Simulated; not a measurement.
A set of 12 reactions (ligand exchange), with CCSD(T)/CBS values in kJ/mol:

| reaction | ΔE |
| --- | --- |
| `OBS[SiH3]` + `[OH][Zn][O][SiH3]` → `[SiH3][O][Zn][O][SiH3]` + `OBS` | -55.5 |
| `C[S][Sn][F]` + NH₃ → `C[S][Sn][NH2]` + H–F | 67.4 |
| `B[SiH2]C(F)Cl` + HCl → `B[SiH2]Cl` + `FCCl` | -112.9 |
| `CNC[SiH2]Cl` + `C=C=N` → `C=C=N[SiH2]Cl` + `CNC` | -81.2 |
| `[CH3][Mg][O][SiH3]` + H₂S → `[SiH3][O][Mg][SH]` + CH₄ | -144.2 |
| `OC[SiH](F)CF` + NH₃ → `N[SiH](F)CF` + CH₃OH | -83.8 |
| `CO[Si](F)(F)F` + H₂S → `CO[Si](F)(F)S` + H–F | 92.1 |
| `C[CH](C)[GeH]` + `O[SiH3]` → `[SiH3][O][GeH]` + `CCC` | -110.5 |
| `Cl[SiH2][SiH2][GeH3]` + `C=N` → `C=N[SiH2][GeH3]` + `[SiH3]Cl` | -23.2 |
| `C[CH2][ZnH]` + CH₃OH → `C[O][ZnH]` + `CC` | -74.4 |
| `F[CH]([SiH3])[GeH3]` + `C=CCN` → `C=CCN[SiH3]` + `F[CH2][GeH3]` | -63.2 |
| `C#C[CH2][AlH][CH2]O` + HCl → `O[CH2][AlH][Cl]` + `C#CC` | -175.2 |

Program: an electronic-structure code. Geometries: PBE0-D4/def2-TZVP. ΔE: electronic, gas phase. CBS: MP2 limit from def2 TZ/QZ plus the TZ coupled-cluster correction, frozen cores. This one scheme is used for every species. Functionals use def2-TZVPP. B3LYP here is the variant with VWN-RPA as its local correlation; programs differ in this. Elements past krypton have def2 core potentials. For Ge, Mg, Sn outer-core shells are correlated without core-valence functions, which leaves a few kJ/mol of doubt a bond. Scalar relativity is left out up to krypton. One conformer a species, not always the lowest.

(1) Give the mean, mean absolute and largest difference (level minus CCSD(T)/CBS, kJ/mol) for: PBE-D4, r2SCAN-D4, B3LYP-D4, ωB97X-V, ωB97M-V, B2PLYP, r2SCAN, B3LYP, HF/def2-TZVPP, SCS-MP2/def2-TZVPP, CCSD(T)/def2-TZVPP, MP2/def2-QZVPP, SCS-MP2/def2-QZVPP, MP2/CBS(def2). (Best estimate.)

The largest T1 diagnostic in the set is 0.017, for `C[O][ZnH]` (customary mark 0.02).

CCSD(T)/CBS is a level of theory with its own doubt, and the functionals carry their triple-zeta basis error, so these figures describe this set and don't rank the functionals.

Answers

(1) The calculation gave: 
```json
{"level": "PBE-D4", "mean": "5.7", "mean absolute": "8.6", "largest": "21.1"}
{"level": "r2SCAN-D4", "mean": "-0.3", "mean absolute": "4.2", "largest": "12.2"}
{"level": "B3LYP-D4", "mean": "-0.9", "mean absolute": "3.2", "largest": "-12.0"}
{"level": "ωB97X-V", "mean": "-0.4", "mean absolute": "2.8", "largest": "10.8"}
{"level": "ωB97M-V", "mean": "0.2", "mean absolute": "2.4", "largest": "8.1"}
{"level": "B2PLYP", "mean": "-3.4", "mean absolute": "6.4", "largest": "-14.5"}
{"level": "r2SCAN", "mean": "-0.6", "mean absolute": "4.6", "largest": "13.4"}
{"level": "B3LYP", "mean": "-2.4", "mean absolute": "7.2", "largest": "18.9"}
{"level": "HF/def2-TZVPP", "mean": "-12.6", "mean absolute": "19.7", "largest": "-32.1"}
{"level": "SCS-MP2/def2-TZVPP", "mean": "-4.2", "mean absolute": "5.4", "largest": "-11.2"}
{"level": "CCSD(T)/def2-TZVPP", "mean": "-0.1", "mean absolute": "2.0", "largest": "4.5"}
{"level": "MP2/def2-QZVPP", "mean": "-3.4", "mean absolute": "3.5", "largest": "-8.8"}
{"level": "SCS-MP2/def2-QZVPP", "mean": "-4.4", "mean absolute": "5.4", "largest": "-11.5"}
{"level": "MP2/CBS(def2)", "mean": "-3.2", "mean absolute": "4.0", "largest": "-8.1"}
```

Wall-clock times of runs on species here (2 to 14 atoms): PBE-D4/def2-TZVPP single point (43 runs), 0.2 to 7.5 s each on 2 to 4 threads, plus one NVIDIA H100 GPU for one of the runs; B3LYP-D4/def2-TZVPP single point (43 runs), 0.25 to 9 s each on 2 to 4 threads, plus one NVIDIA H100 GPU for one of the runs; wB97X-V/def2-TZVPP single point (43 runs), 0.4 to 15 s each on 2 to 4 threads, plus one NVIDIA H100 GPU for one of the runs; PBE0-D4/def2-TZVP relaxation (42 runs), 0.6 to 94 s each on 2 to 4 threads, plus one NVIDIA H100 GPU for one of the runs; CCSD(T)/def2-QZVPP single point (11 runs), 0.75 s to 4.8 min each on 2 to 4 threads; PBE0-D4/def2-TZVP vibrational analysis (36 runs), 1.2 s to 4.9 min each on 2 to 4 threads, plus one NVIDIA H100 GPU for one of the runs. They ran on various AMD EPYC, Arm Neoverse and Intel Xeon processors (where recorded). Some hosts and some GPUs were shared, so the times are rough. The program was a development build.
